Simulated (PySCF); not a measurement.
**Telling isomers of C4H10O2Si2 apart by NMR**

[PySCF 2.14.0 with density-fitted response routines: GFN2-xTB structure; shielding tensors at PBE0/pcSseg-1 (GIAO); in vacuum; relativity neglected; equivalent nuclei averaged; a single conformation]

δ = σ(ref) − σ, references computed at the same level: TMS for ¹H (σ = 31.72 ppm), ¹³C (σ = 186.93 ppm). Where no couplings were computed, multiplicities follow the n + 1 count of equivalent neighbours, and m marks all less simple cases (inequivalent or close neighbours, rings, F or P nearby). Shifts are as computed. Against solution values, carbons near 30 ppm lie about +3 ppm off and those near 130 ppm about +5 ppm. Of 1309 compounds with measured shifts, 239 miss one by over three times the rms of a fit or turn the order of signals round; such compounds aren't used in these exercises.

(1) Tabulate the signals of `C#CCCO[SiH2]O[SiH3]`, `COC1=C(C)O[SiH2][SiH2]1`, `CC(=O)[C@@H]1[SiH2][C@H]1O[SiH3]`, `COC(=O)/C([SiH3])=C\[SiH3]`, `C#CC[SiH2]O[SiH2]OC` and their relative energies.

(2) What is the quickest way to tell COC1=C(C)O[SiH2][SiH2]1 from CC(=O)[C@@H]1[SiH2][C@H]1O[SiH3]?

(3) What is the quickest way to tell CC(=O)[C@@H]1[SiH2][C@H]1O[SiH3] from C#CC[SiH2]O[SiH2]OC?

(4) What is the quickest way to tell C#CCCO[SiH2]O[SiH3] from COC1=C(C)O[SiH2][SiH2]1?

## Answers

(1) 
```json
{"SMILES": "C#CCCO[SiH2]O[SiH3]", "carbon types": "1×C 1×CH 2×CH2", "δC": "88.6, 77.5, 63.6, 25.8", "δH": "5.19 (s, 3H), 5.09 (s, 2H), 4.06 (t, 2H), 2.54 (m, 2H), 1.41 (t, 1H)", "E rel. (kcal/mol)": "8.5"}
{"SMILES": "COC1=C(C)O[SiH2][SiH2]1", "carbon types": "2×C 2×CH3", "δC": "162.3, 141.8, 62.1, 17.3", "δH": "5.31 (m, 2H), 4.67 (m, 2H), 3.95 (s, 3H), 1.94 (s, 3H)", "E rel. (kcal/mol)": "28.0"}
{"SMILES": "CC(=O)[C@@H]1[SiH2][C@H]1O[SiH3]", "carbon types": "1×C 2×CH 1×CH3", "δC": "210.4, 65.7, 33.8, 33.3", "δH": "4.89 (s, 3H), 4.68 (m, 1H), 3.17 (m, 1H), 2.83 (m, 1H), 2.49 (m, 1H), 2.37 (s, 3H)", "E rel. (kcal/mol)": "39.3"}
{"SMILES": "COC(=O)/C([SiH3])=C\\[SiH3]", "carbon types": "2×C 1×CH 1×CH3", "δC": "182.8, 177.7, 150.2, 52.9", "δH": "8.34 (q, 1H), 4.33 (d, 3H), 4.27 (s, 3H), 4.22 (s, 3H)", "E rel. (kcal/mol)": "35.3"}
{"SMILES": "C#CC[SiH2]O[SiH2]OC", "carbon types": "1×C 1×CH 1×CH2 1×CH3", "δC": "85.4, 74.2, 50.5, 8.0", "δH": "5.15 (t, 2H), 5.01 (s, 2H), 3.88 (s, 3H), 1.84 (m, 2H), 1.30 (t, 1H)", "E rel. (kcal/mol)": "0.0"}
```

Energies are electronic energies at PBE0/pcSseg-1 on these geometries, without zero-point or thermal terms, each for the one conformer computed, which needn't be the lowest.

(2) Both give the same number of carbon signals, but DEPT or the intensities differ. The first has an alkene carbon bearing oxygen (C) at 141.8 ppm, the second a three-membered-ring carbon (CH) at 65.7 ppm. Their most deshielded carbons lie at 162.3 and 210.4 ppm. In the proton spectra the most deshielded non-exchanging signals are 5.31 (m, 2H) and 4.89 (s, 3H).

(3) Both give the same number of carbon signals, but DEPT or the intensities differ. The first has a ketone carbonyl carbon (C) at 210.4 ppm, the second an alkyne carbon (C) at 85.4 ppm.

(4) Both give the same number of carbon signals, but DEPT or the intensities differ. The first has a terminal alkyne carbon (CH) at 77.5 ppm, the second an alkene carbon bearing oxygen (C) at 162.3 ppm. Their most deshielded carbons lie at 88.6 and 162.3 ppm.

Run times: 5 timed runs behind this (PBE0/pcSseg-1 NMR shielding; inputs of 18 atoms) took 38 to 83 s of wall time each (median 81 s), on one thread of Arm Neoverse N1 or Arm Neoverse V1. The hosts were shared, so the times are rough.
